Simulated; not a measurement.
`FC[BH][SnH3]` + NH₃ → `NBCF` + `[SnH4]`  (cleavage of the B–Sn bond)

Calculated with an electronic-structure code (gas phase, PBE0-D4/def2-TZVP geometries, no zero-point term in ΔE). CCSD(T)/CBS adds triple-zeta CCSD(T) − MP2 to the extrapolated MP2 energy (def2 sets, frozen cores). This one scheme is used for every species. def2 core potentials past Kr. For Sn outer-core shells are correlated without core-valence functions, which leaves a few kJ/mol of doubt a bond. One conformer a species, not always the lowest.

```
          level  ΔE (kJ/mol)
CCSD/def2-TZVPP       -153.7
  MP2/CBS(def2)       -146.9
```

(1) What does CCSD(T)/CBS give? (Best estimate.)

Largest T1 diagnostic among the species: 0.013.

Results:

(1) The program gave: -146.8 kJ/mol. The listed levels differ from it by -6.9, -0.1 kJ/mol.

In def2-TZVPP, CCSD(T) changes the Hartree–Fock value by +8.7 kJ/mol (the triples alone add +0.2 kJ/mol) and MP2 changes it by +8.6 kJ/mol. The D4 term adds +3.3 kJ/mol with B3LYP and +2.0 kJ/mol with PBE0; it sums over pairs of atoms, weighted by their polarisabilities, and B3LYP, whose exchange is more repulsive, gets the larger term.

B3LYP here is the variant with VWN-RPA as its local correlation; programs differ in this.

CCSD(T)/CBS has its own doubt, a few kJ/mol and more with outer-core shells, so smaller differences from it don't rank the levels.

Wall times of runs on species here (4 to 10 atoms): PBE0-D4/def2-TZVPP single point (4 runs), 0.46 to 2.8 s each; CCSD(T)/def2-TZVPP single point (4 runs), 1.6 s to 2.4 min each. They ran on 2 to 4 threads of AMD EPYC 7R13 or Arm Neoverse V1. The hosts were shared, and the program was a development build.
